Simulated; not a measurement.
Ionisation ladder of einsteinium, from Es46+ to Es67+. Each ion is in the ground configuration listed by NIST, and IE = E(next ion) - E(this ion). Method: scalar-relativistic Kohn-Sham, SCAN, spin-polarised, spherical densities, finite nucleus; open shells are filled with parallel spins first (spin-orbit coupling, left out, can overturn this in heavy ions); meta-GGA in the generalised Kohn-Sham scheme; Fermi nuclear charge, rms radius 5.85 fm (estimated from 0.836 A^(1/3) + 0.57 fm); computed with a radial shooting solver on a logarithmic mesh with Libxc functionals.

| species | configuration | IE, Delta-SCF (eV) | -e(HOMO) (eV) | HOMO | <r> HOMO (bohr) |
|---|---|---|---|---|---|
| Es46+ | [Kr] 4d10 4f7 | 2385.1 | 2346.5 | 4f up | 0.278 |
| Es47+ | [Kr] 4d10 4f6 | 2465.0 | 2426.0 | 4f up | 0.275 |
| Es48+ | [Kr] 4d10 4f5 | 2545.7 | 2506.3 | 4f up | 0.273 |
| Es49+ | [Kr] 4d10 4f4 | 2627.2 | 2587.4 | 4f up | 0.271 |
| Es50+ | [Kr] 4d10 4f3 | 2709.4 | 2669.3 | 4f up | 0.269 |
| Es51+ | [Kr] 4d10 4f2 | 2792.4 | 2751.9 | 4f up | 0.267 |
| Es52+ | [Kr] 4d10 4f1 | 2876.0 | 2835.3 | 4f up | 0.265 |
| Es53+ | [Kr] 4d10 | ? | 3297.0 | 4d | 0.286 |
| Es54+ | [Kr] 4d9 | 3410.4 | 3374.5 | 4d down | 0.285 |
| Es55+ | [Kr] 4d8 | 3488.2 | 3452.2 | 4d down | 0.283 |
| Es56+ | [Kr] 4d7 | ? | 3530.1 | 4d down | 0.282 |
| Es57+ | [Kr] 4d6 | 3644.1 | 3608.1 | 4d down | 0.280 |
| Es58+ | [Kr] 4d5 | 3750.1 | 3712.8 | 4d up | 0.279 |
| Es59+ | [Kr] 4d4 | 3830.9 | 3793.4 | 4d up | 0.277 |
| Es60+ | [Kr] 4d3 | 3911.8 | 3874.3 | 4d up | 0.276 |
| Es61+ | [Kr] 4d2 | 3993.0 | 3955.4 | 4d up | 0.275 |
| Es62+ | [Kr] 4d1 | 4073.9 | 4036.4 | 4d up | 0.273 |
| Es63+ | [Kr] | ? | 4544.8 | 4p | 0.275 |
| Es64+ | [Ar] 3d10 4s2 4p5 | 4659.2 | 4624.0 | 4p down | 0.274 |
| Es65+ | [Ar] 3d10 4s2 4p4 | 4736.0 | 4702.0 | 4p down | 0.273 |
| Es66+ | [Ar] 3d10 4s2 4p3 | ? | 4808.1 | 4p up | 0.272 |
| Es67+ | [Ar] 3d10 4s2 4p2 | 4924.7 | 4888.7 | 4p up | 0.271 |

Estimate the withheld Delta-SCF values.

Answer. Es53+: 3332.8 eV (NIST 3294); Es56+: 3566.2 eV (NIST 3535); Es63+: 4580.4 eV (NIST 4456); Es66+: 4844.6 eV (NIST 4700).

Run times: 23 timed runs behind this took 0.23 to 0.38 s of wall time each (median 0.25 s), on one thread (processor not recorded).
